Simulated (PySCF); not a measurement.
NICS in isomers of C8H12NP.

NICS = −σ at a ghost point: NICS(0) at the centroid of the ring atoms, NICS(1) 1 Å to either side along the normal of their mean plane, zz for the tensor component along that normal. Level: GIAO PBE0/pcSseg-1 (PySCF, non-relativistic, gas phase) on the GFN2-xTB geometries, one conformer each. Atom numbers follow the mapped SMILES.

Question: Order these rings by mean NICS(1)zz, lowest (most negative) first (ppm).
A. ring C5–C6–C7–N8–C9–C10 in `[CH3:1][CH2:2][P:3]([CH3:4])[c:5]1[cH:6][cH:7][n:8][cH:9][cH:10]1`
B. ring P4–C7–C8–C9–C10 in `[CH:1]#[C:2][CH2:3][P:4]1(=[N:5][CH3:6])[CH2:7][CH:8]=[CH:9][CH2:10]1`
C. ring N6–C7–C8–C9–C10 in `[CH3:1][C@@H:2]1[C@H:3]([CH3:4])[P:5]1[n:6]1[cH:7][cH:8][cH:9][cH:10]1`
D. ring C5–C6–C7–P8–C9–N10 in `[CH3:1][C:2]([CH3:3])([CH3:4])[c:5]1[cH:6][cH:7][p:8][cH:9][n:10]1`
E. ring C2–C3–P4–C5–C9–N10 in `[CH3:1][c:2]1[cH:3][p:4][c:5]([CH:6]([CH3:7])[CH3:8])[cH:9][n:10]1`

Answer: C (-28.3), A (-27.0), D (-25.4), E (-24.3), B (-3.7).

```json
{"SMILES": "C[C@@H]1[C@H](C)P1n1cccc1", "ring": "5-membered ring with N; formal bonds all aromatic", "NICS(0)": "-13.9", "NICS(1)": "-11.2", "NICS(1)zz": "-28.3", "HOMA": "0.85", "rms pucker (Å)": "0.01", "ring atoms with four or more neighbours": "0"}
{"SMILES": "CCP(C)c1ccncc1", "ring": "6-membered ring with N; formal bonds all aromatic", "NICS(0)": "-6.8", "NICS(1)": "-11.0", "NICS(1)zz": "-27.0", "HOMA": "0.99", "rms pucker (Å)": "0.01", "ring atoms with four or more neighbours": "0"}
{"SMILES": "CC(C)(C)c1ccpcn1", "ring": "6-membered ring with N and P; formal bonds all aromatic", "NICS(0)": "-6.3", "NICS(1)": "-10.6", "NICS(1)zz": "-25.4", "HOMA": "0.90", "rms pucker (Å)": "0.00", "ring atoms with four or more neighbours": "0"}
{"SMILES": "Cc1cpc(C(C)C)cn1", "ring": "6-membered ring with N and P; formal bonds all aromatic", "NICS(0)": "-6.0", "NICS(1)": "-10.2", "NICS(1)zz": "-24.3", "HOMA": "0.92", "rms pucker (Å)": "0.00", "ring atoms with four or more neighbours": "0"}
{"SMILES": "C#CCP1(=NC)CC=CC1", "ring": "5-membered ring with P; formal bonds 1 double, 4 single", "NICS(0)": "-2.2", "NICS(1)": "-2.7", "NICS(1)zz": "-3.7", "HOMA": "–", "rms pucker (Å)": "0.06", "ring atoms with four or more neighbours": "3"}
```

NICS(0) gives the same order. The isotropic NICS(1) gives the same order. Over the 4 rings with a HOMA value its correlation coefficient with NICS(1)zz is 0.23. HOMA uses Krygowski's 1993 parameters; it is left out where a ring has a four-coordinate atom, a triple bond, no multiple bond or a kind of bond without parameters. NICS(1) and NICS(1)zz are means over the two faces.

Run times: 5 timed runs behind this (PBE0/pcSseg-1 NMR shielding; inputs of 22 atoms) needed 68 s to 3.5 min of wall time each (median 1.9 min), on one thread of various Arm Neoverse processors (where recorded). Some machines were shared with other jobs, which can slow a run.
